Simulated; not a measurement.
[W(SiF3)(CO)5]- (SiWC5O5F3⁻) was relaxed with r2SCAN-D4 (def2-SVP) in these states: charge -1 singlet, charge -1 triplet, neutral doublet. The geometries follow in no particular order.

In the def2 sets W takes a core potential; there is no spin–orbit coupling.

A:

```tsv
atom	x (Å)	y (Å)	z (Å)
W1	-0.409	0.391	0.202
Si2	1.352	-1.276	-0.653
F3	0.915	-2.213	-1.934
F4	1.889	-2.419	0.400
F5	2.778	-0.658	-1.190
C6	-1.810	1.695	0.861
O7	-2.620	2.443	1.237
C8	0.013	-0.334	2.078
O9	0.281	-0.769	3.118
C10	-0.629	0.928	-1.767
O11	-0.721	1.205	-2.889
C12	-1.751	-1.138	-0.077
O13	-2.475	-2.027	-0.246
C14	1.142	1.726	0.385
O15	2.045	2.446	0.474
```

B:

```xyz
15

W    -0.231   -0.231   -0.470
Si    1.286    0.523    1.471
F     1.163   -0.370    2.817
F     1.062    2.045    1.971
F     2.844    0.427    1.031
C    -2.057   -0.180   -1.372
O    -3.105   -0.121   -1.841
C    -0.361    1.831   -0.566
O    -0.413    2.974   -0.648
C     0.102   -2.289   -0.362
O     0.302   -3.416   -0.294
C    -1.358   -0.500    1.246
O    -1.979   -0.685    2.193
C     1.024   -0.053   -2.135
O     1.720    0.045   -3.040
```

C:

```xyz
15

W     0.3438    0.2964    0.4194
Si   -0.3313   -1.1556   -1.5146
F     0.2616   -0.7513   -2.9849
F    -1.9368   -1.2175   -1.7936
F     0.0681   -2.7391   -1.4194
C    -0.8175    1.3623    1.6334
O    -1.5691    1.9552    2.2930
C    -0.8151   -1.2517    1.0950
O    -1.4332   -2.1475    1.5285
C     1.7696    1.7348   -0.1637
O     2.4580    2.5657   -0.6116
C    -0.5588    1.4412   -1.0197
O    -1.0280    2.1393   -1.8350
C     1.5264   -0.7641    1.8051
O     2.0624   -1.4681    2.5682
```

Question: Judge from the bond lengths which geometry belongs to which state (an estimate).

Answer: A is the charge -1 singlet (W1–Si2 2.571 Å, W1–C10 2.053 Å, W1–C14 2.054 Å); B is the neutral doublet (W1–Si2 2.576 Å, W1–C10 2.087 Å, W1–C14 2.093 Å); C is the charge -1 triplet (W1–Si2 2.511 Å, W1–C10 2.108 Å, W1–C14 2.108 Å).

At r2SCAN-D4/def2-SVP the highest occupied level of the charge -1 triplet lies above zero (up to 0.48 eV). The electron is either unbound and held by the finite basis, or the level is raised by self-interaction error.

Time and hardware: 3 timed runs behind this (r2SCAN-D4/def2-SVP relaxation; inputs of 15 atoms) took 1.8 to 10 min of wall time each, on 4 threads of Intel Xeon at 2.5 GHz. Launch command: `dft run in.yaml --threads 4 --pin off --events-out ev --progress --plain --max-ram 9574MiB`. The hosts were shared with other jobs. The program was a development build.
